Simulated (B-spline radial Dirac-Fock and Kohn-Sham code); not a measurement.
What relativity does to the binding energies of Th⁴⁶⁺

System: Th⁴⁶⁺, [Kr] 4d8.

Both columns are ΔSCF binding energies of the configuration average from a B-spline atomic structure program: non-relativistic Hartree-Fock with a point nucleus, and Dirac-Fock with a finite nucleus and the Coulomb interaction alone, averaged over the two j levels with weights 2j+1.

| shell | Hartree-Fock (eV) | Dirac-Fock (eV) | shift (eV) | shift (%) |
| --- | --- | --- | --- | --- |
| 1s | 98706.3 | 112514.9 | +13808.63 | +13.99 |
| 2s | 18956.3 | 22761.4 | +3805.07 | +20.07 |
| 2p | 18371.3 | 19688.6 | +1317.31 | +7.17 |
| 3s | 6343.9 | 7352.6 | +1008.78 | +15.90 |
| 3p | 6066.0 | 6463.3 | +397.30 | +6.55 |
| 4s | 2903.7 | 3239.3 | +335.63 | +11.56 |
| 4p | 2771.8 | 2910.8 | +138.94 | +5.01 |
| 4d | 2540.0 | 2549.4 | +9.38 | +0.37 |

Relativity binds 1s, 2s, 2p, 3s, 3p, 4s, 4p, 4d more strongly, among those listed most of all 2s in relative terms.

Values without a named source are computed, but for edge energies of neutral atoms, which are taken from tables.
